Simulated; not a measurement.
At+, 84 electrons, occupied as [Hg] 6p4. Method: scalar-relativistic Kohn-Sham, AM05, spin-polarised, spherical densities, finite nucleus; open shells are filled with parallel spins first (spin-orbit coupling, left out, can overturn this in heavy ions); Fermi nuclear charge, rms radius 5.5391 fm; computed with a radial shooting solver on a logarithmic mesh with Libxc functionals.

Radial electron density D(r) = 4 pi r^2 rho(r):

```
   r/bohr * D(r) (the largest magnitude, 163, reaches the edge; | marks zero)
 0.003524 |                      *
 0.004135 |                          *
 0.004852 |                              *
 0.005694 |                                 *
 0.006736 |                                    *
 0.007905 |                                      *
 0.009276 |                                       *
  0.01089 |                                       *
  0.01288 |                                      *
  0.01511 |                                    *
  0.01773 |                                   *
  0.02081 |                                   *
  0.02442 |                                     *
  0.02889 |                                         *
   0.0339 |                                               *
  0.03978 |                                                    *
  0.04669 |                                                      *
  0.05523 |                                                    *
  0.06481 |                                               *
  0.07606 |                                           *
  0.08925 |                                           *
   0.1056 |                                               *
   0.1239 |                                                   *
   0.1454 |                                                  *
   0.1706 |                                          *
   0.2018 |                                 *
   0.2369 |                             *
    0.278 |                                *
   0.3262 |                                   *
   0.3859 |                                *
   0.4528 |                        *
   0.5314 |                *
   0.6236 |           *
   0.7318 |         *
   0.8657 |        *
    1.016 |      *
    1.192 |    *
    1.399 |  *
    1.655 | *
    1.942 | *
    2.279 |*
    2.674 |*
    3.164 *
    3.713 *
    4.357 *
    5.113 *
    6.048 *
    7.097 *
    8.329 *
```

D(r) has 4 maxima, at r = 0.00997, 0.0474, 0.131, 0.331 bohr, and minima at 0.0195, 0.0837, 0.237 bohr, inside which lie 1.86, 10.92, 30.10 electrons.

Cost: the calculation behind this took 0.25 s of wall time on one thread (processor not recorded).
